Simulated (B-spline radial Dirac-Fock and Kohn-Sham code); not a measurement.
**Magnetic form factor of the 6d shell of Pa⁺**

System: the Pa⁺ ion in the configuration [Rn] 5f1 6d1 7s2 (an excited configuration).

Input of the calculation (task.json; shells as n, l, electrons):

```json
{"items": [{
  "Z": 91,
  "q": 1,
  "cfg": [[1, 0, 2], [2, 0, 2], [2, 1, 6], [3, 0, 2], [3, 1, 6], [3, 2, 10], [4, 0, 2], [4, 1, 6], [4, 2, 10], [4, 3, 14], [5, 0, 2], [5, 1, 6], [5, 2, 10], [5, 3, 1], [6, 0, 2], [6, 1, 6], [6, 2, 1], [7, 0, 2]],
  "A": 231,
  "rrms": 5.6995,
  "do": ["scatter"],
  "s": [0.0, 0.05, 0.1, 0.15, 0.2, 0.25, 0.3, 0.35, 0.4, 0.45, 0.5, 0.6, 0.7, 0.8, 0.9, 1.0, 1.1, 1.2, 1.4, 1.6, 1.8, 2.0, 2.5, 3.0, 3.5, 4.0, 5.0, 6.0],
  "pz": [0, 0.1, 0.2, 0.3, 0.4, 0.5, 0.6, 0.8, 1.0, 1.2, 1.4, 1.6, 1.8, 2.0, 2.5, 3.0, 4.0, 5.0, 7.0, 10.0, 15.0, 20.0, 30.0, 40.0, 60.0, 100.0],
  "hv_scatter": [1000, 2000, 8047.8, 10000, 20000, 50000, 100000, 500000]
}]}
```

Command: `python xray_run.py task.json out`

Model: relativistic Hartree-Fock (Dirac-Fock) wave functions, averaged over the configuration. Program: a radial atomic solver. ⟨j_K⟩ is the integral of the 6d radial density with the spherical Bessel function j_K(4πsr), s = sin θ/λ.

| s (Å⁻¹) | ⟨j0⟩ | ⟨j2⟩ | ⟨j4⟩ |
| --- | --- | --- | --- |
| 0 | 1.0000 | 0.0000 | 0.0000 |
| 0.05 | 0.8495 | 0.0582 | 0.0015 |
| 0.1 | 0.5162 | 0.1682 | 0.0173 |
| 0.15 | 0.2085 | 0.2289 | 0.0541 |
| 0.2 | 0.0285 | 0.2131 | 0.0941 |
| 0.25 | -0.0369 | 0.1537 | 0.1172 |
| 0.3 | -0.0387 | 0.0890 | 0.1176 |
| 0.35 | -0.0182 | 0.0393 | 0.1015 |
| 0.4 | 0.0029 | 0.0090 | 0.0777 |
| 0.45 | 0.0166 | -0.0050 | 0.0534 |
| 0.5 | 0.0222 | -0.0084 | 0.0326 |
| 0.6 | 0.0180 | -0.0011 | 0.0066 |
| 0.7 | 0.0077 | 0.0077 | -0.0021 |
| 0.8 | 0.0001 | 0.0113 | -0.0015 |
| 0.9 | -0.0029 | 0.0103 | 0.0020 |
| 1 | -0.0026 | 0.0073 | 0.0050 |
| 1.1 | -0.0009 | 0.0040 | 0.0066 |
| 1.2 | 0.0010 | 0.0014 | 0.0067 |
| 1.4 | 0.0032 | -0.0008 | 0.0045 |
| 1.6 | 0.0031 | -0.0004 | 0.0018 |

Radial moments of the shell: ⟨r²⟩ = 8.837, ⟨r⁴⟩ = 127.8, ⟨r⁶⟩ = 2856 in powers of bohr.
